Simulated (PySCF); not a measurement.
**Excited states of `C#CC(=C)C1CC1`, C₇H₈**

Method used: TDA wB97X-D/def2-SVPD excited states, vertical, gas phase (PySCF 2.14.0). Geometry: GFN2-xTB.

Input:
```
{"job": {"kind": "states", "xc": "wB97X-D", "basis": "def2-SVPD", "tda": true, "soc": true, "nstates": 8, "ntriplets": 5, "nquad": 4}, "charge": 0, "multiplicity": 1}
C      1.635608    -1.934505    -0.464213
C      1.176089    -0.825605    -0.485842
C      0.614304     0.477279    -0.494417
C      1.198293     1.460037    -1.181214
C     -0.627030     0.672160     0.286263
C     -0.830938    -0.079370     1.575615
C     -1.640243    -0.438926     0.374638
H      2.050510    -2.898170    -0.454891
H      0.785637     2.454361    -1.197688
H      2.101517     1.297153    -1.743187
H     -1.007479     1.685651     0.241813
H     -0.052144    -0.760403     1.883781
H     -1.313160     0.437029     2.391708
H     -1.408621    -1.363687    -0.131844
H     -2.686757    -0.175016     0.354945
```
Coordinates are in Å.

Command: `OMP_NUM_THREADS=1 python excited_run.py task.json out`

**Question.** Show the output.

**Answer.** H and L stand for HOMO and LUMO.
```
coarse grid: 12568 points
cycle   1  E = -271.0794520220  dE =  1.303e+00  |g| = 3.029e-01  |ddm| = 1.429e+01
cycle   2  E = -271.1016990981  dE = -2.225e-02  |g| = 1.610e-01  |ddm| = 1.758e+00
cycle   3  E = -271.1074986117  dE = -5.800e-03  |g| = 4.783e-02  |ddm| = 7.024e-01
cycle   4  E = -271.1079511349  dE = -4.525e-04  |g| = 2.514e-02  |ddm| = 2.943e-01
cycle   5  E = -271.1081058771  dE = -1.547e-04  |g| = 6.564e-03  |ddm| = 1.019e-01
cycle   6  E = -271.1081159700  dE = -1.009e-05  |g| = 1.704e-03  |ddm| = 2.531e-02
cycle   7  E = -271.1081169061  dE = -9.361e-07  |g| = 5.327e-04  |ddm| = 1.155e-02
final grid: 121432 points
cycle   8  E = -271.1529184911  dE = -1.032e-04  |g| = 3.493e-03  |ddm| = 2.347e-01
cycle   9  E = -271.1529212080  dE = -2.717e-06  |g| = 1.963e-03  |ddm| = 2.893e-02
cycle  10  E = -271.1529221077  dE = -8.997e-07  |g| = 6.182e-04  |ddm| = 8.521e-03
cycle  11  E = -271.1529221831  dE = -7.545e-08  |g| = 3.690e-04  |ddm| = 2.954e-03
cycle  12  E = -271.1529222162  dE = -3.309e-08  |g| = 6.258e-05  |ddm| = 1.068e-03
cycle  13  E = -271.1529222174  dE = -1.175e-09  |g| = 1.705e-05  |ddm| = 2.939e-04
cycle  14  E = -271.1529222175  dE = -1.168e-10  |g| = 4.938e-06  |ddm| = 1.392e-04
converged SCF energy = -271.1529222175

Singlet excitations
state   eV       nm        f     d(h-e)  d(exc)  Lambda  PR(NTO)  |dmu|/D   mu/D   main configurations
  1   5.8209   213.0   0.00002   0.976   2.611   0.425   1.043    2.735    2.642   H-1->L 0.93
  2   5.9730   207.6   0.32932   0.249   2.748   0.761   1.394    0.921    1.335   H->L 0.75
  3   6.3638   194.8   0.00016   0.749   2.685   0.373   1.050    2.511    2.744   H->L+3 0.35, H->L+2 0.32
  4   6.9233   179.1   0.17892   1.331   3.022   0.583   1.297    4.384    4.893   H-2->L 0.75, H->L 0.11
  5   7.0733   175.3   0.00146   0.542   3.609   0.328   1.066                     H->L+1 0.76, H->L+4 0.12
  6   7.4101   167.3   0.00155   2.151   3.428   0.315   1.020                     H-3->L 0.93
  7   7.4794   165.8   0.01706   0.902   3.744   0.367   1.144                     H->L+2 0.49, H->L+3 0.33
  8   7.9439   156.1   0.00665   1.013   3.958   0.365   1.375                     H->L+4 0.38, H->L+3 0.24, H-2->L+2 0.14

Triplet excitations (Tamm-Dancoff)
state   eV     d(h-e)  d(exc)  Lambda  PR(NTO)   main configurations
  1   3.5521   0.090   2.537   0.821   1.054   H->L 0.93
  2   5.4773   0.723   2.499   0.421   1.265   H-1->L 0.81
  3   5.5857   0.342   2.259   0.566   2.157   H-2->L 0.47, H->L+8 0.10, H-1->L+3 0.09
  4   6.0862   0.165   2.153   0.525   1.647   H-1->L+3 0.28, H-1->L+2 0.26, H-2->L 0.19
  5   6.1242   0.438   2.592   0.380   1.273   H->L+3 0.30, H->L+2 0.27, H-1->L 0.11
S1 - T1 = 2.2688 eV

Spin-orbit couplings |<S|Hso|T>| (cm-1)
             T1       T2       T3       T4       T5
S0        0.126    3.730    0.017    0.143    2.391
S1        5.981    0.097    3.990   10.272    0.049
S2        0.085   15.322    0.366    0.038    5.921
S3        5.478    0.014    1.478   13.598    0.104
S4        0.254    9.260    0.371    0.034    2.243
S5        1.508    0.138    0.818    1.721    0.232
S6        2.730    0.479    4.466    3.471    0.181
S7        2.997    0.522    0.064    0.554    0.889
S8        2.254    0.638    1.514    3.576    1.535
T1 sublevels (cm-1): 0.000 0.001 0.002   radiative rates (1/s): 0.0694 0.00187 0.0109
```

It took 33 s wall time on 1 thread of an Arm Neoverse V2, shared host, peak memory 0.79 GiB.
